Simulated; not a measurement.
All-electron atom: S IV in [Ne] 3s2 3p1.

Method: Dirac Kohn-Sham, LDA (Slater exchange, Perdew-Wang correlation), spin-unpolarised, spherical densities, point nucleus; open shells fill j = l - 1/2 first; computed with a radial shooting solver on a logarithmic mesh with Libxc functionals.

Energy parts (hartree):
part                      energy
total                 -395.32332
kinetic                396.84175
electron-nucleus      -924.89897
Hartree                155.82988
exchange-correlation   -23.09598

Orbitals (lengths in bohr, moments of r in powers of bohr; r(90%) holds 90 % of the orbital's charge):
[
 {"orbital": "1s1/2", "occ.": "2", "eigenvalue (hartree)": "-89.67354", "r(90%)": "0.174"},
 {"orbital": "2s1/2", "occ.": "2", "eigenvalue (hartree)": "-9.27462", "r(90%)": "0.752"},
 {"orbital": "2p1/2", "occ.": "2", "eigenvalue (hartree)": "-7.31711", "r(90%)": "0.734"},
 {"orbital": "2p3/2", "occ.": "4", "eigenvalue (hartree)": "-7.27046", "r(90%)": "0.737"},
 {"orbital": "3s1/2", "occ.": "2", "eigenvalue (hartree)": "-1.92075", "r(90%)": "2.25"},
 {"orbital": "3p1/2", "occ.": "1", "eigenvalue (hartree)": "-1.48801", "r(90%)": "2.50"},
 {"orbital": "3p3/2", "occ.": "0", "eigenvalue (hartree)": "-1.48299", "r(90%)": "2.51"}
]

The highest occupied level is 3p1/2 at -40.491 eV. Summed over all electrons, <r^2> = 10.48 bohr^2, which gives a Langevin (diamagnetic) susceptibility term of -8.3 x 10^-6 cm^3/mol.

Run time: the calculation behind this took 0.09 s (wall time) on one thread (processor not recorded).
